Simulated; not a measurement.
The numbers below are computed, except where a source is named.
Minus the highest occupied eigenvalue as an estimate of the ionisation energy, Zn to Zn19+. The LB94 potential has the -1/r tail that LDA and GGA lack but no energy functional. Code: a radial shooting solver on a logarithmic mesh with Libxc functionals. Model: scalar-relativistic Kohn-Sham, LB94 model potential, spin-polarised, spherical densities, finite nucleus; open shells are filled with parallel spins first; Fermi nuclear charge, rms radius 3.9283 fm.

Zn: configuration [Ar] 3d10 4s2; HOMO 4s; -e(HOMO) (eV) 10.589; <r> (bohr) 2.48; IE, NIST (eV) 9.394; kind exp.
Zn+: configuration [Ar] 3d10 4s1; HOMO 4s up; -e(HOMO) (eV) 20.004; <r> (bohr) 2.28; IE, NIST (eV) 17.964; kind exp.
Zn2+: configuration [Ar] 3d10; HOMO 3d; -e(HOMO) (eV) 40.714; <r> (bohr) 0.868; IE, NIST (eV) 39.723; kind exp.
Zn3+: configuration [Ar] 3d9; HOMO 3d down; -e(HOMO) (eV) 61.270; <r> (bohr) 0.816; IE, NIST (eV) 59.57; kind exp.
Zn4+: configuration [Ar] 3d8; HOMO 3d down; -e(HOMO) (eV) 84.226; <r> (bohr) 0.773; IE, NIST (eV) 83; kind semi-emp.
Zn5+: configuration [Ar] 3d7; HOMO 3d down; -e(HOMO) (eV) 109.32; <r> (bohr) 0.736; IE, NIST (eV) 108; kind semi-emp.
Zn6+: configuration [Ar] 3d6; HOMO 3d down; -e(HOMO) (eV) 136.36; <r> (bohr) 0.705; IE, NIST (eV) 134; kind semi-emp.
Zn7+: configuration [Ar] 3d5; HOMO 3d up; -e(HOMO) (eV) 171.17; <r> (bohr) 0.670; IE, NIST (eV) 174; kind semi-emp.
Zn8+: configuration [Ar] 3d4; HOMO 3d up; -e(HOMO) (eV) 202.61; <r> (bohr) 0.646; IE, NIST (eV) 203; kind semi-emp.
Zn9+: configuration [Ar] 3d3; HOMO 3d up; -e(HOMO) (eV) 235.75; <r> (bohr) 0.624; IE, NIST (eV) 238; kind theory
Zn10+: configuration [Ar] 3d2; HOMO 3d up; -e(HOMO) (eV) 270.53; <r> (bohr) 0.604; IE, NIST (eV) 274.4; kind semi-emp.
Zn11+: configuration [Ar] 3d1; HOMO 3d up; -e(HOMO) (eV) 306.85; <r> (bohr) 0.585; IE, NIST (eV) 311; kind semi-emp.
Zn12+: configuration [Ar]; HOMO 3p; -e(HOMO) (eV) 416.28; <r> (bohr) 0.608; IE, NIST (eV) 418; kind semi-emp.
Zn13+: configuration [Ne] 3s2 3p5; HOMO 3p down; -e(HOMO) (eV) 452.85; <r> (bohr) 0.597; IE, NIST (eV) 453.4; kind semi-emp.
Zn14+: configuration [Ne] 3s2 3p4; HOMO 3p down; -e(HOMO) (eV) 490.23; <r> (bohr) 0.586; IE, NIST (eV) 491; kind semi-emp.
Zn15+: configuration [Ne] 3s2 3p3; HOMO 3p up; -e(HOMO) (eV) 534.18; <r> (bohr) 0.578; IE, NIST (eV) 540; kind semi-emp.
Zn16+: configuration [Ne] 3s2 3p2; HOMO 3p up; -e(HOMO) (eV) 573.57; <r> (bohr) 0.569; IE, NIST (eV) 578; kind semi-emp.
Zn17+: configuration [Ne] 3s2 3p1; HOMO 3p up; -e(HOMO) (eV) 613.70; <r> (bohr) 0.559; IE, NIST (eV) 613; kind semi-emp.
Zn18+: configuration [Ne] 3s2; HOMO 3s; -e(HOMO) (eV) 699.59; <r> (bohr) 0.562; IE, NIST (eV) 698; kind semi-emp.
Zn19+: configuration [Ne] 3s1; HOMO 3s up; -e(HOMO) (eV) 742.30; <r> (bohr) 0.555; IE, NIST (eV) 737.37; kind semi-emp.

Reference values: NIST Atomic Spectra Database (exp. = measured, semi-emp. = semi-empirical, theory = theoretical value adopted there). Open shells are spherical and high-spin; term and fine-structure splittings are not resolved.

Run times: 20 timed runs behind this took 0.11 to 5.6 s of wall time each (median 0.17 s), on one thread (processor not recorded).
